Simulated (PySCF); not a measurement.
# Computed structure and properties of Ra(CO3)

System: Ra(CO3) (singlet); start: template (C2v). Method: PySCF 2.14.0, RKS PBE0, Ra CRENBL with ECP78, O def2-SVP, C def2-SVP; non-relativistic Hamiltonian with scalar-relativistic core potentials where named; density fitting; no spin-orbit coupling.

Input of the relaxation:

```python
mol = gto.M(atom='''
Ra     0.00000     0.00000    -0.68333
O      1.10000    -0.00000     1.92417
O     -1.10000     0.00000     1.92417
C      0.00000     0.00000     2.60417
O      0.00000     0.00000     3.85417''',
    basis={'Ra': 'CRENBL', 'O': 'def2-SVP', 'C': 'def2-SVP'},
    ecp={'Ra': 'CRENBL'},
    charge=0, spin=0)
mf = dft.RKS(mol, xc='PBE0')
mf.grids.atom_grid = (50, 194)
mf = mf.density_fit()  # fitting sets: Ra AutoAux, O def2-universal-JKFIT, C def2-universal-JKFIT
mf.conv_tol = 1e-08; mf.max_cycle = 55
mf.kernel(dm0)  # dm0: converged density of the start geometry
# quasi-Newton relaxation in Cartesian coordinates to a largest gradient under 0.00045 Eh/bohr, steps kept in the point group
```

Run from Python with OMP_NUM_THREADS=2; the lines above give its settings. Where DIIS fails, smearing, a level shift and second-order steps follow.
It took 20 s on 2 threads of Arm Neoverse V1, on a shared host, from the converged density of the start.

Course of the relaxation:

| step | energy above end (eV) | largest force component within the symmetry (eV/Å) |
| --- | --- | --- |
| 0 | 1.4815 | 4.272 |
| 1 | 0.8031 | 3.915 |
| 2 | 0.0837 | 3.211 |
| 3 | 0.0182 | 0.802 |
| 4 | 0.0007 | 0.181 |
| 5 | 0.0001 | 0.111 |
| 6 | 0.0000 | 0.027 |
| 7 | 0.0000 | 0.001 |

Relaxed geometry (C2v):

```xyz
5

Ra    0.0000    0.0000   -0.3132
O     1.1140    0.0000    1.8049
O    -1.1140    0.0000    1.8049
C     0.0000    0.0000    2.5595
O     0.0000    0.0000    3.7672
```

```json
{"contact": "Ra1–O2 (CO3)", "Å": "2.393"}
```

On the finer grid (75, 302):

```yaml
HOMO: -5.17 eV
LUMO: -2.18 eV
Dipole_about_the_centre_of_mass: 14.72 D
Set_of_Mulliken_populations_of_Ra1_outside_the_core_potential: s 2.13, p 6.09, d 0.63
D3_BJ_dispersion_energy_not_in_the_energies: -0.081 eV
```

| atom | Mulliken (e) | Löwdin (e) | spin (e) |
| --- | --- | --- | --- |
| Ra1 | 1.14 | 1.01 | 0.00 |
| O2 | -0.60 | -0.41 | 0.00 |
| O3 | -0.60 | -0.41 | 0.00 |
| C4 | 0.37 | 0.04 | 0.00 |
| O5 | -0.32 | -0.23 | 0.00 |

On the grid (50, 194), as all that follows. Harmonic modes: a minimum; lowest 77 cm⁻¹ (negative: unstable), highest 1853 cm⁻¹, zero-point energy 0.435 eV.

Rigid scan of CO3 along the line from its metal:

```
distance to the donors' midpoint (Å)  energy (eV)
                                1.82        1.232
                                1.92        0.496
                                2.02        0.113
                                2.12        0.000
                                2.22        0.090
                                2.32        0.327
                                2.42        0.665
                                2.57        1.289
```

One start shape was tried, so this needn't be the lowest isomer.
